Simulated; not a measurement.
`C[SiH2][O][ZnH]` + `CCCl` → `Cl[CH2][ZnH]` + `CO[SiH2]C` at 700 K and 1 bar (formal exchange of groups at a Zn–O bond).

Calculated with an electronic-structure code (gas phase, PBE0-D4/def2-TZVP geometries, no zero-point term in ΔE). CCSD(T)/CBS is the MP2 limit (def2-TZVPP, def2-QZVPP) plus CCSD(T) − MP2 in def2-TZVPP, frozen cores. Scalar relativity is left out up to krypton. Each species was taken in one conformer, which may not be the lowest.

```tsv
species	CCSD(T)/CBS energy (Eh)	H − E (kJ/mol)	S (J/(mol·K))
`C[SiH2][O][ZnH]`	-2184.36423	245.8	476.3
`CCCl`	-538.89655	222.9	345.6
`Cl[CH2][ZnH]`	-2277.98947	136.8	370.8
`CO[SiH2]C`	-445.20896	329.8	453.3
```

H − E and S are ideal-gas, rigid-rotor, harmonic terms from PBE0-D4/def2-TZVP, for one conformer and one mirror image of each species. 1 Eh = 2625.50 kJ/mol, R = 8.31446 J/(mol·K).

Task: By hand: ΔE, ΔH, ΔS and ΔG.

Result: ΔE = (-2277.98947) + (-445.20896) − (-2184.36423) − (-538.89655) = 0.06235 Eh = 163.7 kJ/mol. Δ(H − E) = 136.8 + 329.8 − 245.8 − 222.9 = -2.1, so ΔH = 161.6 kJ/mol. ΔS = 370.8 + 453.3 − 476.3 − 345.6 = 2.2 J/(mol·K). ΔG = 161.6 − 700 × (2.2)/1000 = 160.1 kJ/mol.

Task: By hand: the equilibrium constant, and the temperature at which ΔG would vanish if ΔH and ΔS stayed fixed.

Result: log₁₀ K = −ΔG/(RT ln 10) = -11.9. ΔG = 0 at ΔH/ΔS = 73455 K, far beyond where these terms or the molecules hold.

The number of gas molecules stays the same, so ΔS is small and ΔH decides. A doubt of 5 kJ/mol in ΔE shifts log₁₀ K by 0.4 here. Other conformers and mirror images would add mixing entropy, several J/(mol·K) or more a flexible species. Modes under 60 cm⁻¹, often nearly free rotors, make the harmonic entropy too high. These are equilibria of isolated gas molecules and say nothing of rates. Largest T1 diagnostic: 0.015 (customary marks: 0.02 for closed shells, 0.045 for open ones).

Wall-clock times of runs on species here (6 to 12 atoms): PBE0-D4/def2-TZVPP single point (4 runs), 2 to 4.6 s each on 2 to 4 threads; MP2/def2-QZVPP single point (2 runs), 12 to 18 s each on 2 to 4 threads; CCSD(T)/def2-TZVPP single point (2 runs), 26 s to 1.7 min each on 2 to 4 threads; PBE0-D4/def2-TZVP vibrational analysis (4 runs), 59 s to 2.3 min each on 2 to 4 threads, plus one NVIDIA H100 GPU for one of the runs. They ran on various AMD EPYC and Arm Neoverse processors. The hosts and some GPUs were shared, so the times are rough. The program was a development build.
